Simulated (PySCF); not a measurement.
Job file and geometry (Å, from GFN2-xTB) of an NMR shielding run on SMILES [GaH-]1([C](=C)C)[Cl+][BH2-][Cl+]1, C3H8BCl2Ga, PySCF, GIAO PBE0/pcSseg-1 NMR shielding, non-relativistic, gas phase; density fitting, a coarse starting grid and PySCF grid level 2 are the driver's defaults:

```
$ OMP_NUM_THREADS=1 python probes_run.py task.json out

{"job": {"kind": "nmr", "xc": "PBE0", "basis": "pcSseg-1"}, "charge": 0, "multiplicity": 1}
C     -2.392400    -0.988854     0.249446
C     -1.347987    -0.252403    -0.111349
C     -1.466089     0.994346    -0.937721
Ga     0.472074    -0.872931     0.497472
Cl     1.872675     0.765309     1.309206
B      3.042945     0.500425    -0.144353
Cl     2.123822    -0.831917    -1.108175
H     -3.409573    -0.745492    -0.028596
H     -2.257237    -1.881486     0.850842
H     -2.498107     1.196296    -1.221715
H     -1.079374     1.846936    -0.373346
H     -0.860360     0.897620    -1.842601
H      0.631980    -2.172789     1.367934
H      4.065663     0.068134     0.247431
H      3.097555     1.484795    -0.787699
```

**Question.** Write the output of this run.

**Answer.** 
```
coarse grid: 60544 points
cycle   1  E = -2988.1802806360  dE =  1.142e-01  |g| = 1.029e+00  |ddm| = 3.625e+00
cycle   2  E = -2988.1056380490  dE =  7.464e-02  |g| = 1.242e+00  |ddm| = 1.368e+00
cycle   3  E = -2988.2868303031  dE = -1.812e-01  |g| = 8.163e-02  |ddm| = 8.969e-01
cycle   4  E = -2988.2879045496  dE = -1.074e-03  |g| = 2.693e-02  |ddm| = 1.010e-01
cycle   5  E = -2988.2880871875  dE = -1.826e-04  |g| = 5.596e-03  |ddm| = 3.095e-02
cycle   6  E = -2988.2880945027  dE = -7.315e-06  |g| = 1.343e-03  |ddm| = 6.393e-03
final grid: 124592 points
cycle   7  E = -2988.2880498542  dE =  2.418e-07  |g| = 1.717e-03  |ddm| = 3.212e-03
cycle   8  E = -2988.2880487120  dE =  1.142e-06  |g| = 2.716e-03  |ddm| = 3.665e-03
cycle   9  E = -2988.2880505991  dE = -1.887e-06  |g| = 3.102e-04  |ddm| = 2.246e-03
cycle  10  E = -2988.2880506255  dE = -2.647e-08  |g| = 4.377e-05  |ddm| = 3.547e-04
cycle  11  E = -2988.2880506259  dE = -3.593e-10  |g| = 4.913e-06  |ddm| = 3.711e-05
converged SCF energy = -2988.2880506259

GIAO shielding tensors (ppm)
atom      isotropic    diamagn.    paramagn.     s11        s22        s33       span
  0 C       52.184     253.057    -200.873    -63.258     72.782    147.028    210.286
  1 C       21.923     264.893    -242.970    -81.855    -10.355    157.980    239.836
  2 C      159.068     246.823     -87.754    145.861    146.749    184.594     38.734
  3 Ga    1452.911    2638.434   -1185.523   1293.473   1311.923   1753.338    459.865
  4 Cl     921.866    1149.942    -228.076    685.972   1013.083   1066.543    380.571
  5 B      103.444     185.444     -82.000     95.541     97.576    117.214     21.673
  6 Cl     922.017    1149.765    -227.748    686.033   1012.995   1067.024    380.991
  7 H       25.326      30.080      -4.754     22.244     24.681     29.052      6.809
  8 H       26.001      31.079      -5.078     22.517     23.570     31.917      9.400
  9 H       29.601      29.631      -0.030     25.652     27.787     35.363      9.711
 10 H       29.181      30.142      -0.962     24.573     29.387     33.582      9.009
 11 H       29.161      30.039      -0.877     24.411     29.681     33.392      8.982
 12 H       26.006      28.352      -2.347     19.739     21.138     37.140     17.401
 13 H       27.471      28.119      -0.648     23.097     27.285     32.030      8.933
 14 H       27.534      27.933      -0.399     23.276     27.218     32.109      8.834
```

Relativistic effects, spin–orbit coupling among them, are left out; they matter for Ga and for the light atoms bonded to it.

Size and cost of the density-fitted run: 197 basis functions, 65 s wall time on 1 thread of an Intel Xeon Platinum 8259CL, shared host; peak memory 0.91 GiB.
